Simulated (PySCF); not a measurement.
**Radial density of Hs⁶⁶⁺ (hassium, charge +66)**

UHF, [Kr] 4d6, high-spin 5D determinant. All numbers are calculated (PySCF 2.14, the spin-free X2C one-electron Hamiltonian (Gaussian nucleus), in an uncontracted even-tempered set (17 s from 11 bohr⁻², ratio 2.5; 14 p from 15 bohr⁻², ratio 2.5; 8 d from 15 bohr⁻², ratio 2.5; 4 f from 65 bohr⁻², ratio 2.7; 3 g from 97 bohr⁻², ratio 2.7)).

| r (bohr) | 4πr²ρ (e/bohr) | 4πr²(ρα − ρβ) |
| --- | --- | --- |
| 0.00965 | 152.4 | 0.0109 |
| 0.0162 | 150.9 | 0.1332 |
| 0.0273 | 216.2 | 1.1065 |
| 0.0459 | 188.9 | 5.4150 |
| 0.0772 | 191.7 | 8.9135 |
| 0.130 | 141.8 | -0.1058 |
| 0.218 | 87.52 | 20.0133 |
| 0.367 | 21.34 | 6.3242 |
| 0.618 | 0.1216 | 0.0488 |

Densities and radii are taken from the X2C orbitals without a picture-change correction, which distorts them close to the nucleus.

Spin-orbit coupling is strong in this species (close to jj coupling), so the high-spin LS determinant is a model state, not a physical level.

(1) Where is the radial spin density 4πr²(ρα − ρβ) most negative, and why is it negative at all?

Results:

(1) Around r = 0.130 bohr, down to -0.1058 e/bohr: exchange with the open shell polarises the paired shells in an unrestricted calculation.
